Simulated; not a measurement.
Values are calculated unless marked as measured or tabulated.
The radon ion Rn3+, configuration [Hg] 6p3 (the NIST ground configuration). Level of theory: scalar-relativistic Kohn-Sham, PBE, spin-unpolarised, spherical densities, finite nucleus; Fermi nuclear charge, rms radius 5.6915 fm (a radial shooting solver on a logarithmic mesh with Libxc functionals). Some entries of the table are withheld. Estimate them.

| orbital | occ. | eigenvalue (hartree) | r(max) (bohr) |
|---|---|---|---|
| 1s | 2 | -3622.886 | 0.009128 |
| 2s | 2 | -660.7408 | 0.05343 |
| 2p | 6 | -560.7080 | 0.04490 |
| 3s | 2 | -162.9317 | 0.1508 |
| 3p | 6 | -134.6297 | 0.1519 |
| 3d | 10 | -107.4473 | 0.1239 |
| 4s | 2 | -39.72429 | 0.3375 |
| 4p | 6 | -30.45291 | 0.3577 |
| 4d | 10 | -20.24680 | 0.3622 |
| 4f | 14 | -9.12345 | 0.3207 |
| 5s | 2 | -8.55551 | 0.7198 |
| 5p | 6 | -5.84758 | 0.8006 |
| 5d | 10 | -2.84383 | (1) |
| 6s | 2 | (2) | 1.616 |
| 6p | 3 | -1.27097 | 1.941 |

Answer. 
(1) 5d r(max) (bohr): 0.9338
(2) 6s eigenvalue (hartree): -1.87111

Cost: the calculation behind this needed 0.16 s of wall time on one thread (processor not recorded).
